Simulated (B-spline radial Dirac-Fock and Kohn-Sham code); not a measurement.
Calculated with a B-spline atomic structure program, using Dirac-Fock energy differences between relaxed states, corrected for Breit and QED terms. Free atoms and ions in their tabulated ground configurations, energies from the vacuum level.

Q: Order these levels by binding energy, lowest first.
A. Hs²⁺ 7s
B. Sm²⁺ 4f
C. Rf⁺ 6p3/2
D. Si²⁺ 3s
E. Sn⁺ 4d5/2
F. I³⁺ 5p

A: B (19.68 eV), A (26.29 eV), D (32.02 eV), F (38.73 eV), E (40.01 eV), C (42.86 eV).

Q: Order these levels by binding energy, lowest first.
A. Am⁵⁺ 3s
B. Np⁵⁺ 3p1/2
C. Lr⁷⁺ 3p3/2
D. Lr⁺ 3d5/2
E. Pu⁶⁺ 3p1/2
F. Fr 3s

A: F (4661.1 eV), D (4893.1 eV), B (5440.3 eV), E (5645.3 eV), C (5994.0 eV), A (6213.0 eV).

Q: Order these levels by binding energy, lowest first.
A. Ir⁺ 3d5/2
B. Hf⁺ 3p1/2
C. Th⁵⁺ 4s
D. Er⁷⁺ 3p1/2
E. Bi³⁺ 3d5/2
F. Es²⁺ 4s

A: C (1395.2 eV), F (1908.4 eV), A (2061.2 eV), D (2128.3 eV), B (2385.8 eV), E (2619.2 eV).
